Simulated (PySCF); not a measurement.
C₂H₄BFO₂, SMILES COB(F)C=O. Heavy atoms are numbered as in [CH3:1][O:2][B:3]([F:4])[CH:5]=[O:6]. Hydrogens are named by the atom that carries them.

The structure is a stationary point at ωB97X-D3(BJ)/def2-SVP. This is a generated structure with no PubChem entry under its InChIKey; it may be hypothetical. Other conformers were not sampled.

Calculation: PBE/def2-TZVP in PySCF.

ESP charges are fitted to the potential on shells at 1.4 to 2.0 van der Waals radii. Atomic charges (e), one atom of each kind:

```
atom      meta-Löwdin  Löwdin    IAO  Mulliken  ESP fit
--------  -----------  ------  -----  --------  -------
C1 (CH3)        -0.14   -0.29  -0.22     -0.22    -0.23
O2              -0.31    0.40  -0.34       [?]    -0.25
B3               0.45   -0.87   0.53       [?]     0.48
F4              -0.28    0.35  -0.30       [?]    -0.29
C5 (CH)          0.14   -0.23   0.09      0.02     0.33
O6              -0.33    0.16  -0.34       [?]    -0.39
H on C1          0.14    0.12   0.16      0.15     0.11
H on C5          0.08    0.12   0.10      0.08    -0.02
```

What belongs in the gaps? (An estimate is asked for; the answer gives what the named calculation found.)


- O2, Mulliken: -0.17
- B3, Mulliken: 0.30
- F4, Mulliken: -0.20
- O6, Mulliken: -0.22

Computed Mayer and Wiberg (Löwdin basis) orders of the bonds:
```json
[
 {"bond": "C1–O2", "Mayer": "0.90", "Wiberg": "1.37"},
 {"bond": "O2–B3", "Mayer": "1.41", "Wiberg": "1.97"},
 {"bond": "B3–F4", "Mayer": "1.22", "Wiberg": "2.06"},
 {"bond": "B3–C5", "Mayer": "0.92", "Wiberg": "1.12"},
 {"bond": "C5–O6", "Mayer": "2.02", "Wiberg": "2.74"}
]
```
